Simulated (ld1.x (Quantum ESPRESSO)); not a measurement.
# Pseudopotential generation for Zr: PAW, PBEsol, fully relativistic.

The input file (ld1.x (Quantum ESPRESSO) 7.5):

```
&input
   title='Zr', zed=40., rel=2, dft='PBESOL', iswitch=3,
   config='[Kr] 4d2 5s2 5p0', rel_dist='average',
   nld=5, rlderiv=3.40, eminld=-6.0, emaxld=5.0, deld=0.02
 /
 &inputp
   pseudotype=3, lpaw=.true., tm=.true., lloc=-1, rcloc=2.85,
   nlcc=.true., new_core_ps=.true., rcore=2.00,
   which_augfun='GAUSS', rmatch_augfun=1.25,
   file_pseudopw='Zr.UPF', file_wfcaegen='ae.wfc', file_wfcncgen='nc.wfc', file_beta='beta', file_chi='chi', file_wfcusgen='us.wfc'
 /
6
4S  1  0   2.00   0.00  1.60  2.10  0.0
5S  2  0   2.00   0.00  1.60  2.10  0.0
4P  2  1   6.00   0.00  1.80  2.05  0.0
5P  3  1   0.00   0.00  1.80  2.05  0.0
4D  3  2   2.00   0.00  2.60  3.15  0.0
4D  3  2   0.00   0.20  2.60  3.15  0.0
 &test
   configts(1)='4s2 4p6 4d2 5s2 5p0'
 /
```

Command:

```bash
ld1.x < Zr.in > Zr.out
```

Resulting log (shortened: banner, matrices, multipoles, cross overlaps and the repeated all-electron block are left out):

```
Program LD1 v.7.5
     --------------------------- All-electron run ----------------------------

     Zr
     dirac relativistic calculation

     atomic number is 40.00
     dft =PBESOL   lsd =0 sic =0 latt =0  beta=0.20 tr2=1.0E-14
     Exchange-correlation= PBESOL
                           (   1   4  10   8   0   0   0)
     mesh =1225 r(mesh) = 100.59681 a.u. xmin = -7.00 dx = 0.01250
     1 Ry =  13.60569312 eV, c = 137.03599908

     n l j   nl                  e(Ry)          e(Ha)          e(eV)
     Spin orbit split results
     1 0 0.5 1S 1( 2.00)     -1308.6809      -654.3405    -17805.5112
     2 0 0.5 2S 1( 2.00)      -181.3079       -90.6539     -2466.8191
     2 1 0.5 2P 1( 2.00)      -166.0004       -83.0002     -2258.5505
     2 1 1.5 2P 1( 4.00)      -159.6965       -79.8482     -2172.7809
     3 0 0.5 3S 1( 2.00)       -29.6947       -14.8473      -404.0169
     3 1 0.5 3P 1( 2.00)       -23.9980       -11.9990      -326.5089
     3 1 1.5 3P 1( 4.00)       -22.9938       -11.4969      -312.8466
     4 0 0.5 4S 1( 2.00)        -4.0006        -2.0003       -54.4311
     4 1 0.5 4P 1( 2.00)        -2.4719        -1.2360       -33.6322
     4 1 1.5 4P 1( 4.00)        -2.3409        -1.1704       -31.8493
     3 2 1.5 3D 1( 4.00)       -12.9416        -6.4708      -176.0794
     3 2 2.5 3D 1( 6.00)       -12.7581        -6.3790      -173.5827
     4 2 1.5 4D 1( 0.80)        -0.2712        -0.1356        -3.6898
     4 2 2.5 4D 1( 1.20)        -0.2617        -0.1309        -3.5608
     5 0 0.5 5S 1( 2.00)        -0.3281        -0.1641        -4.4640
     5 1 0.5 5P 1( 0.00)        -0.1119        -0.0560        -1.5231
     5 1 1.5 5P 1( 0.00)        -0.1045        -0.0522        -1.4213
     Averaged results
     1 0     1S 1( 2.00)     -1308.6809      -654.3405    -17805.5112
     2 0     2S 1( 2.00)      -181.3079       -90.6539     -2466.8191
     2 1     2P 1( 6.00)      -161.7978       -80.8989     -2201.3708
     3 0     3S 1( 2.00)       -29.6947       -14.8473      -404.0169
     3 1     3P 1( 6.00)       -23.3285       -11.6643      -317.4007
     4 0     4S 1( 2.00)        -4.0006        -2.0003       -54.4311
     4 1     4P 1( 6.00)        -2.3846        -1.1923       -32.4436
     3 2     3D 1(10.00)       -12.8315        -6.4157      -174.5814
     4 2     4D 1( 2.00)        -0.2655        -0.1328        -3.6124
     5 0     5S 1( 2.00)        -0.3281        -0.1641        -4.4640
     5 1     5P 1( 0.00)        -0.1070        -0.0535        -1.4552

     final scf error:  8.5E-15 reached in  24 iterations

     Etot =   -7193.817731 Ry,   -3596.908866 Ha,  -97876.876432 eV

     Ekin =    7433.689157 Ry,    3716.844578 Ha,  101140.493439 eV
     Encl =  -17365.559043 Ry,   -8682.779521 Ha, -236270.467245 eV
     Eh   =    2962.052967 Ry,    1481.026483 Ha,   40300.783682 eV
     Exc  =    -224.000812 Ry,    -112.000406 Ha,   -3047.686308 eV

     normalization and overlap integrals

     s(1S/1S) =  1.000000  <r> =   0.0371  <r2> =    0.0019  r(max) =   0.0241
     s(2S/2S) =  1.000000  <r> =   0.1624  <r2> =    0.0311  r(max) =   0.1368
     s(2P/2P) =  1.000000  <r> =   0.1387  <r2> =    0.0236  r(max) =   0.1066
     s(2P/2P) =  1.000000  <r> =   0.1431  <r2> =    0.0250  r(max) =   0.1107
     s(3S/3S) =  1.000000  <r> =   0.4586  <r2> =    0.2413  r(max) =   0.4111
     s(3P/3P) =  1.000000  <r> =   0.4552  <r2> =    0.2418  r(max) =   0.3960
     s(3P/3P) =  1.000000  <r> =   0.4657  <r2> =    0.2528  r(max) =   0.4060
     s(4S/4S) =  1.000000  <r> =   1.2128  <r2> =    1.6694  r(max) =   1.0764
     s(4P/4P) =  1.000000  <r> =   1.3480  <r2> =    2.0877  r(max) =   1.1602
     s(4P/4P) =  1.000000  <r> =   1.3795  <r2> =    2.1869  r(max) =   1.1896
     s(3D/3D) =  1.000000  <r> =   0.4506  <r2> =    0.2458  r(max) =   0.3451
     s(3D/3D) =  1.000000  <r> =   0.4542  <r2> =    0.2495  r(max) =   0.3495
     s(4D/4D) =  1.000000  <r> =   2.2809  <r2> =    6.5174  r(max) =   1.5859
     s(4D/4D) =  1.000000  <r> =   2.3098  <r2> =    6.6907  r(max) =   1.6058
     s(5S/5S) =  1.000000  <r> =   3.7101  <r2> =   15.7116  r(max) =   3.1538
     s(5P/5P) =  1.000000  <r> =   5.0150  <r2> =   29.2846  r(max) =   4.0496
     s(5P/5P) =  1.000000  <r> =   5.1456  <r2> =   30.8438  r(max) =   4.1521

     ------------------------ End of All-electron run ------------------------

     --------------------- Generating PAW atomic setup --------------------

      Generating local potential from pseudized AE potential:
      Matching radius rcloc =   2.8500

      Local pseudo, rcloc= 2.818 Estimated cut-off energy=     3.06 Ry

      Computing core charge for nlcc:

       r > 2.01 : true rho core
      Core charge pseudized with two Bessel functions
      Integrated core pseudo-charge :   0.05

     Fully relativistic calculation: |psi|^2

     Wfc 4S LC norm =  0.99976403 SC norm =  0.00023596 missing  0.00000000
     Speed at rcutus      0.505 a.u.,  v/c =  0.003683,  (v/c)^2 = -0.00001357

     Wfc 5S LC norm =  0.99997220 SC norm =  0.00002611 missing  0.00000169
     Speed at rcutus      0.475 a.u.,  v/c =  0.003470,  (v/c)^2 =  0.00001204

     Wfc 4P LC norm =  0.99980696 SC norm =  0.00019303 missing  0.00000001
     Speed at rcutus      0.337 a.u.,  v/c =  0.002461,  (v/c)^2 = -0.00000605

     Wfc 4P LC norm =  0.99981443 SC norm =  0.00018554 missing  0.00000003
     Speed at rcutus      0.299 a.u.,  v/c =  0.002184,  (v/c)^2 = -0.00000477

     Wfc 5P LC norm =  0.99998503 SC norm =  0.00001480 missing  0.00000018
     Speed at rcutus      0.207 a.u.,  v/c =  0.001514,  (v/c)^2 =  0.00000229

     Wfc 5P LC norm =  0.99998573 SC norm =  0.00001171 missing  0.00000255
     Speed at rcutus      0.179 a.u.,  v/c =  0.001306,  (v/c)^2 =  0.00000171

     Wfc 4D LC norm =  0.99992197 SC norm =  0.00007801 missing  0.00000002
     Speed at rcutus      0.301 a.u.,  v/c =  0.002193,  (v/c)^2 =  0.00000481

     Wfc 4D LC norm =  0.99992363 SC norm =  0.00007477 missing  0.00000160
     Speed at rcutus      0.306 a.u.,  v/c =  0.002236,  (v/c)^2 =  0.00000500
      Wfc-us  4S rcutus= 2.088  Estimated cut-off energy=    12.78 Ry
      Wfc-us  5S rcutus= 2.088  Estimated cut-off energy=    26.09 Ry
      Wfc-us  4P rcutus= 2.036  Estimated cut-off energy=    20.33 Ry
      Wfc-us  4P rcutus= 2.036  Estimated cut-off energy=    20.24 Ry
      Wfc-us  5P rcutus= 2.036  Estimated cut-off energy=    37.10 Ry
      Wfc-us  5P rcutus= 2.036  Estimated cut-off energy=    36.55 Ry
      Wfc-us  4D rcutus= 3.115  Estimated cut-off energy=    12.02 Ry
      Wfc-us  4D rcutus= 3.115  Estimated cut-off energy=    12.01 Ry
      Wfc-us  4D rcutus= 3.115  Estimated cut-off energy=    19.47 Ry
      Wfc-us  4D rcutus= 3.115  Estimated cut-off energy=    19.19 Ry

     Required augmentation: GAUSS   radius:    1.250000
     Message from routine us2paw:
     GAUSS augmentation functions are ususally harder than BESSEL; use BESSEL instead unless you have discontinuity in local potential

     Estimated PAW energy = -302.874983 Ryd

     ------------------- End of pseudopotential generation -------------------

     Computing logarithmic derivative in   3.42085
     Message from routine run_pseudo:
     Warning: convergence not achieved
     Computing logarithmic derivative in   3.42085
     Computing the partial wave expansion
     R is outside the sphere for l=    0 j= 0.50
     R is outside the sphere for l=    0 j= 0.50
     R is outside the sphere for l=    1 j= 0.50
     R is outside the sphere for l=    1 j= 0.50
     R is outside the sphere for l=    1 j= 1.50
     R is outside the sphere for l=    1 j= 1.50
     R is outside the sphere for l=    2 j= 1.50
     R is outside the sphere for l=    2 j= 1.50
     R is outside the sphere for l=    2 j= 2.50
     R is outside the sphere for l=    2 j= 2.50

     ---------------------- Testing the pseudopotential ----------------------

     Zr
     dirac relativistic calculation

     atomic number is 40.00   valence charge is 12.00
     dft = SLA  PW   PSX  PSC   lsd =0 sic =0 latt =0  beta=0.20 tr2=1.0E-14
     mesh =1225 r(mesh) = 100.59681 xmin = -7.00 dx = 0.01250

     n l  j  nl             e AE (Ry)       e PS (Ry)    De AE-PS (Ry)
     1 0 0.5 4S   1( 2.00)       -4.00062       -4.00062        0.00000
     2 1 0.5 4P   1( 2.00)       -2.47192       -2.47192        0.00000
     2 1 1.5 4P   1( 4.00)       -2.34088       -2.34088        0.00000
     3 2 1.5 4D   1( 0.80)       -0.27119       -0.27120        0.00000
     3 2 2.5 4D   1( 1.20)       -0.26171       -0.26171        0.00000
     2 0 0.5 5S   1( 2.00)       -0.32810       -0.32810        0.00000
     3 1 0.5 5P   1( 0.00)       -0.11195       -0.11194       -0.00000
     3 1 1.5 5P   1( 0.00)       -0.10446       -0.10446       -0.00000

     eps = 2.2E-12  iter =201

     Etot =   -7193.817731 Ry,   -3596.908866 Ha,  -97876.876432 eV
     Etotps =  -302.874982 Ry,    -151.437491 Ha,   -4120.824060 eV

     Ekin =     138.437038 Ry,      69.218519 Ha,    1883.531859 eV
     Encl =    -291.207572 Ry,    -145.603786 Ha,   -3962.080856 eV
     Ehrt =      73.896366 Ry,      36.948183 Ha,    1005.411285 eV
     Ecxc =    -224.000815 Ry,    -112.000408 Ha,   -3047.686348 eV
     (Ecc =      -0.015010 Ry,      -0.007505 Ha,      -0.204217 eV)

     ---------------------- End of pseudopotential test ----------------------
```

Generation and configuration tests took about 5 s on one core of a shared server CPU.

Transferability test of the new file with ld1.x, input:

```
&input
   title='Zr', zed=40., rel=2, dft='PBESOL', iswitch=2,
   config='[Kr] 4d2 5s2 5p0', rel_dist='average'
 /
 &test
   file_pseudo='Zr.UPF', nconf=8,
   configts(1)='4s2 4p6 4d2 5s2 5p0',
   configts(2)='4s2 4p6 4d2 5s1 5p0',
   configts(3)='4s2 4p6 4d2 5s0 5p0',
   configts(4)='4s2 4p6 4d1 5s0 5p0',
   configts(5)='4s2 4p6 4d0 5s0 5p0',
   configts(6)='4s2 4p6 4d1 5s2 5p0',
   configts(7)='4s2 4p5 4d2 5s2 5p0',
   configts(8)='4s1 4p6 4d2 5s2 5p0'
 /
```

```bash
ld1.x < Zr.test.in > Zr.test.out
```

Pseudopotential blocks of its output, shortened (energy terms left out; the distinct warnings before each block abridged to one line each):

```
     Warning: convergence not achieved
     ---------------------- Testing the pseudopotential ----------------------

     n l  j  nl             e AE (Ry)       e PS (Ry)    De AE-PS (Ry)
     1 0 0.5 4S   1( 2.00)       -4.00062       -4.00062        0.00000
     2 1 0.5 4P   1( 2.00)       -2.47192       -2.47192        0.00000
     2 1 1.5 4P   1( 4.00)       -2.34088       -2.34088        0.00000
     3 2 1.5 4D   1( 0.80)       -0.27119       -0.27120        0.00000
     3 2 2.5 4D   1( 1.20)       -0.26171       -0.26171        0.00000
     2 0 0.5 5S   1( 2.00)       -0.32810       -0.32810        0.00000
     3 1 0.5 5P   1( 0.00)       -0.11195       -0.11194       -0.00000
     3 1 1.5 5P   1( 0.00)       -0.10446       -0.10446       -0.00000

     eps = 1.1E-12  iter =201

     Etot =   -7193.817731 Ry,   -3596.908866 Ha,  -97876.876432 eV
     Etotps =  -302.874982 Ry,    -151.437491 Ha,   -4120.824060 eV

     ---------------------- End of pseudopotential test ----------------------

          ---------------------- Testing the pseudopotential ----------------------

     n l  j  nl             e AE (Ry)       e PS (Ry)    De AE-PS (Ry)
     1 0 0.5 4S   1( 2.00)       -4.49240       -4.49253        0.00013
     2 1 0.5 4P   1( 2.00)       -2.96394       -2.96405        0.00011
     2 1 1.5 4P   1( 4.00)       -2.83290       -2.83300        0.00009
     3 2 1.5 4D   1( 0.80)       -0.74153       -0.74172        0.00019
     3 2 2.5 4D   1( 1.20)       -0.73114       -0.73132        0.00019
     2 0 0.5 5S   1( 1.00)       -0.73311       -0.73310       -0.00001
     3 1 0.5 5P   1( 0.00)       -0.46724       -0.46722       -0.00002
     3 1 1.5 5P   1( 0.00)       -0.45517       -0.45515       -0.00001

     eps = 9.5E-15  iter =163

     Etot =   -7193.290684 Ry,   -3596.645342 Ha,  -97869.705590 eV
     Etotps =  -302.347937 Ry,    -151.173968 Ha,   -4113.653242 eV
     dEtot_ae =       0.527047 Ry
     dEtot_ps =       0.527045 Ry,   Delta E=       0.000002 Ry

     ---------------------- End of pseudopotential test ----------------------

          Warning: n=1, l=0 expected 0 nodes, found 1
     ---------------------- Testing the pseudopotential ----------------------

     n l  j  nl             e AE (Ry)       e PS (Ry)    De AE-PS (Ry)
     1 0 0.5 4S   1( 2.00)       -5.06413       -5.06453        0.00040
     2 1 0.5 4P   1( 2.00)       -3.53401       -3.53433        0.00032
     2 1 1.5 4P   1( 4.00)       -3.40252       -3.40280        0.00028
     3 2 1.5 4D   1( 0.80)       -1.27580       -1.27624        0.00043
     3 2 2.5 4D   1( 1.20)       -1.26429       -1.26471        0.00043
     2 0 0.5 5S   1( 0.00)       -1.16872       -1.16868       -0.00003
     3 1 0.5 5P   1( 0.00)       -0.85608       -0.85602       -0.00006
     3 1 1.5 5P   1( 0.00)       -0.83948       -0.83943       -0.00005

     eps = 8.9E-15  iter =181

     Etot =   -7192.341892 Ry,   -3596.170946 Ha,  -97856.796622 eV
     Etotps =  -301.399187 Ry,    -150.699594 Ha,   -4100.744846 eV
     dEtot_ae =       1.475839 Ry
     dEtot_ps =       1.475795 Ry,   Delta E=       0.000044 Ry

     ---------------------- End of pseudopotential test ----------------------

          Warning: convergence not achieved
     Warning: n=2, l=1 expected 0 nodes, found 1
     Warning: n=3, l=2 expected 0 nodes, found 1
     ---------------------- Testing the pseudopotential ----------------------

     n l  j  nl             e AE (Ry)       e PS (Ry)    De AE-PS (Ry)
     1 0 0.5 4S   1( 2.00)       -5.98802       -5.98752       -0.00051
     2 1 0.5 4P   1( 2.00)       -4.43816       -4.43772       -0.00044
     2 1 1.5 4P   1( 4.00)       -4.30208       -4.30175       -0.00033
     3 2 1.5 4D   1( 0.40)       -2.07741       -2.07626       -0.00115
     3 2 2.5 4D   1( 0.60)       -2.06352       -2.06235       -0.00117
     2 0 0.5 5S   1( 0.00)       -1.77007       -1.77174        0.00167
     3 1 0.5 5P   1( 0.00)       -1.39387       -1.39476        0.00089
     3 1 1.5 5P   1( 0.00)       -1.37057       -1.37137        0.00080

     eps = 1.4E-11  iter =201

     Etot =   -7190.682139 Ry,   -3595.341070 Ha,  -97834.214529 eV
     Etotps =  -299.739819 Ry,    -149.869910 Ha,   -4078.167999 eV
     dEtot_ae =       3.135592 Ry
     dEtot_ps =       3.135163 Ry,   Delta E=       0.000429 Ry

     ---------------------- End of pseudopotential test ----------------------
```

The test run then stopped with an error in new_paw_hamiltonian: “negative rho”.
